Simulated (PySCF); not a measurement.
A GIAO shielding run with PySCF 2.14.0 with density-fitted response routines (density fitting, non-relativistic, gas phase) on SMILES CC1(C(F)(F)F)[CH2][GeH2][CH2]1, C$_{5}$H$_{9}$F$_{3}$Ge:

```
$ OMP_NUM_THREADS=1 python probes_run.py task.json out

{"job": {"kind": "nmr", "xc": "PBE0", "basis": "pcSseg-1"}, "charge": 0, "multiplicity": 1}
C     -1.314341     0.560759     1.168384
C     -0.335451     0.009777     0.138804
C     -1.070765    -0.973432    -0.758673
F     -1.577203    -1.999966    -0.066678
F     -0.260907    -1.495007    -1.693872
F     -2.087612    -0.392604    -1.404326
C      0.334333     1.104599    -0.750006
Ge     2.073981     0.183616    -0.567397
C      0.906753    -0.702815     0.759327
H     -2.147870     1.087129     0.680181
H     -0.794876     1.273306     1.825365
H     -1.727650    -0.245121     1.793076
H     -0.120774     1.251945    -1.738630
H      0.343068     2.073237    -0.228917
H      2.551765    -0.657476    -1.759753
H      3.240133     1.020481    -0.005429
H      0.844500    -1.798191     0.809785
H      1.104824    -0.323217     1.772559
```

Hardware: 1 thread of an Arm Neoverse V1, shared host. The job also computes population analyses, field gradients, ring-centre shieldings.

Problem. How large is the calculation?

Solution. 98 electrons, 222 basis functions and 1224 auxiliary functions.

Problem. How long does it take, and how much memory does it need?

Solution. 46 s of wall time, with 12 SCF cycles and 4 response iterations; peak memory 1.1 GiB. Times on a shared host scatter by some tens of per cent.

Problem. And these other runs on the same molecule and hardware: GIAO shielding at PBE/pcSseg-1?

Solution. PBE/pcSseg-1: 222 functions, 60 s.
